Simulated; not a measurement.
def2 core potentials replace the inner electrons of Sn.

Z-matrix (Å, degrees):
```
Sn
O 1 1.9888
O 1 1.9939 2 105.48
O 1 1.9947 2 105.08 3 -110.42
Sn 3 1.9950 1 117.98 2 -54.74
O 5 1.9935 3 104.63 1 54.28
Sn 6 1.9935 5 118.85 3 -54.93
O 7 1.9939 6 104.54 5 -54.47
Sn 8 1.9936 7 118.75 6 54.50
O 9 1.9938 8 104.58 7 -54.63
H 7 1.6985 6 114.13 5 -179.85
H 5 1.6990 6 114.06 7 179.66
H 9 1.6992 8 114.01 7 -179.78
C 1 2.1525 2 117.55 7 -179.85
H 14 1.0981 1 108.00 2 103.01
H 14 1.0985 15 109.32 1 -115.38
C 14 1.5059 15 110.08 16 -120.49
F 17 1.3429 14 111.60 15 -56.01
F 17 1.3446 18 107.37 14 -122.32
F 17 1.3469 18 107.65 19 -115.20
```
Charge 0, multiplicity 1.

These are frozen-core CCSD(T)/def2-SVP // B3LYP-D3(BJ)/def2-SVP run with values and carry that method's errors.

```json
{
  "HF energy": "-1679.02182 Ha",
  "MP2 correlation energy": "-2.37853 Ha"
}
```

Problem. Estimate the CCSD correlation energy, the (T) correction, the total energy and the T1 diagnostic.

Solution. 
```
Quantity                          Value
-----------------------  --------------
CCSD correlation energy     -2.40753 Ha
(T) correction              -0.07399 Ha
CCSD(T) total energy     -1681.50335 Ha
T1 diagnostic                     0.015
```
